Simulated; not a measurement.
Two structures of C3H5BF2, closed shell, reached by relaxing down either side of one saddle point (PBE0-D4/def2-TZVP). Energies are electronic, without zero-point energy. Computed with an electronic-structure code (basis: def2-TZVPP and def2-QZVPP); correlated methods freeze the cores. Extrapolation: Hartree–Fock as exp(−7.88 √X), correlation as X^−2.97. First:

B1  (-0.131, -0.644, -1.046)
C2  (1.063, 0.349, -1.120)
F3  (-1.347, -0.316, -1.456)
F4  (0.020, -1.900, -0.652)
C5  (-1.340, -0.231, 1.828)
C6  (-0.511, 0.604, 2.052)
H7  (1.540, 0.260, -2.103)
H8  (1.823, 0.123, -0.372)
H9  (0.736, 1.384, -1.013)
H10  (-2.075, -0.975, 1.623)
H11  (0.223, 1.347, 2.258)
(Å)

Second:

```tsv
atom	x (Å)	y (Å)	z (Å)
B1	-1.1790	-1.2022	-0.6264
C2	1.3075	0.7456	-0.1556
F3	-2.2816	-1.9371	-0.6554
F4	-0.3521	-1.3735	-1.6494
C5	-0.9315	-0.2333	0.5429
C6	0.1202	0.5764	0.7215
H7	1.2807	0.1137	-1.0398
H8	2.2200	0.5272	0.4090
H9	1.3902	1.7914	-0.4698
H10	-1.7041	-0.2085	1.3078
H11	0.1297	1.2004	1.6153
```

Task: Which bonds change from the first to the second?

Result: CH₃BF₂ ([CH3][B]([F])[F]) + C₂H₂ (C#C) → C₃H₅BF₂ ([CH3][CH][CH][B]([F])[F]); bonds formed: B1–C5, C2–C6; bonds broken: B1–C2.

Task: Give the saddle point's structure and its height above each. (To be estimated.)

Result: By the calculation: 43.02 kcal/mol above the first and 79.62 kcal/mol above the second (CCSD(T) at an estimated basis limit (MP2 extrapolated from triple and quadruple zeta, plus CCSD(T) − MP2 in triple zeta)).
B1  (-0.433, -0.578, -0.400)
C2  (0.922, 0.477, -0.631)
F3  (-1.357, -0.219, -1.356)
F4  (0.061, -1.858, -0.521)
C5  (-1.126, -0.403, 1.122)
C6  (-0.191, 0.416, 1.141)
H7  (1.032, 0.059, -1.640)
H8  (1.842, 0.273, -0.087)
H9  (0.741, 1.545, -0.735)
H10  (-1.960, -0.886, 1.591)
H11  (0.468, 1.176, 1.515)
(Å)

T1 diagnostic: at most 0.016. The start structure is not quite a true minimum (one mode of 27i cm⁻¹).

Labels in which every atom is bracketed show which atoms are joined, not bond orders.

For scale, one of the runs: CCSD(T)/def2-TZVPP, 256 basis functions, launched by `dft run in.yaml --threads 8 --pin off --events-out ev --progress --plain --max-ram 19148MiB`. Hardware: 8 CPU threads of an Intel Xeon Platinum 8259CL, shared host. Wall time 78 s; peak host memory 6.5 GiB.
